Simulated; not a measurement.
C₂H₅F₃NTa⁻, that is Ta(NEt)F3 with one electron more. The state is a doublet with charge -1. Geometry PBE-D4/def2-SVP, that of the neutral singlet.

Cartesian coordinates in Å:
```
Ta -1.0557 1.3438 -1.4094
N -0.4980 0.4132 -0.0074
C 0.0019 -0.3654 1.0832
C 1.2063 -1.2254 0.6878
H 0.2813 0.3135 1.9222
H -0.8144 -1.0156 1.4754
H 1.5678 -1.8149 1.5547
H 0.9361 -1.9311 -0.1235
H 2.0409 -0.5910 0.3271
F -2.5305 2.3820 -0.8130
F -1.5481 0.0754 -2.7352
F 0.4123 2.4155 -1.9620
```

In the def2 sets Ta takes a core potential; there is no spin–orbit coupling. At PBE-D4/def2-TZVPD, r2SCAN-D4/def2-TZVPD, PBE0-D4/def2-TZVPD the highest occupied level of the charge -1 doublet lies above zero (up to 2.00 eV). By energy differences it is unbound by 0.55 eV (vertical, against the charge 0 singlet, at r2SCAN-D4/def2-TZVPD) and held by the finite basis.

Problem. Estimate the α-spin orbital energies around the gap (eV) with PBE-D4/def2-TZVPD, r2SCAN-D4/def2-TZVPD, PBE0-D4/def2-TZVPD.

Solution. 
| orbital | PBE-D4/def2-TZVPD | r2SCAN-D4/def2-TZVPD | PBE0-D4/def2-TZVPD |
| --- | --- | --- | --- |
| HOMO−5 | -5.83 | -6.29 | -7.78 |
| HOMO−4 | -5.58 | -6.05 | -7.27 |
| HOMO−3 | -5.47 | -5.95 | -7.12 |
| HOMO−2 | -2.53 | -2.85 | -3.91 |
| HOMO−1 | -2.46 | -2.78 | -3.84 |
| HOMO | 1.93 | 2.00 | 1.64 |
| LUMO | 2.13 | 2.25 | 2.67 |
| LUMO+1 | 2.21 | 2.33 | 2.93 |
| LUMO+2 | 2.27 | 2.41 | 3.02 |
| LUMO+3 | 2.79 | 3.09 | 3.34 |
| LUMO+4 | 2.89 | 3.14 | 3.37 |
| LUMO+5 | 2.91 | 3.14 | 3.39 |
| β HOMO | -2.44 | -2.77 | -3.83 |
| β LUMO | 2.23 | 2.47 | 2.79 |

Wall time of the runs with 12 atoms in the input: PBE-D4/def2-TZVPD single point, 26 s; PBE0-D4/def2-TZVPD single point, 58 s; r2SCAN-D4/def2-TZVPD single point, 69 s. They ran on 4 threads of Arm Neoverse V1. Launch command: `dft run in.yaml --threads 4 --pin off --events-out ev --progress --plain --max-ram 8704MiB`. This isn't a like-for-like benchmark. The hosts were shared, and the program was a development build.
